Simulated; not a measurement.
Coupled-cluster diagnostics for the cluster ZnO2⁻.

Geometry of the doublet (PBE0-D4/def2-TZVPD):

```tsv
atom	x (Å)	y (Å)	z (Å)
Zn1	1.195	-0.177	-0.848
O2	-0.710	-0.561	0.428
O3	-0.485	0.739	0.419
```

Correlated methods freeze 11 core orbitals. The structure holds 1 bond(s) between oxygen atoms. Another isomer (doublet) lies 0.90 eV lower at PBE0-D4/def2-TZVPD; other spin states weren't run for this one.

Estimate the CCSD(T) correlation energy, the shares of MP2 and (T), T1 and the reference's ⟨S²⟩ for: charge -1, doublet, own geometry in def2-TZVPPD; and the rough time on 4 threads of Arm Neoverse V2 on a shared host.


| state | basis | correlation (eV) | MP2 share (%) | (T) share (%) | T1 | ⟨S²⟩ (pure) | wall time |
| --- | --- | --- | --- | --- | --- | --- | --- |
| charge -1, doublet, own geometry | def2-TZVPPD | -26.181 | 100.3 | 3.7 | 0.024 | 0.79 (0.75) | 17 s |
Customary marks for T1 are 0.02 (closed shells), 0.045 (open shells) and about 0.05 (3d metals). T1 exceeds 0.02 in 1 of 1 rows and 0.045 in 0; the higher it lies, the less the single-reference result can be trusted.
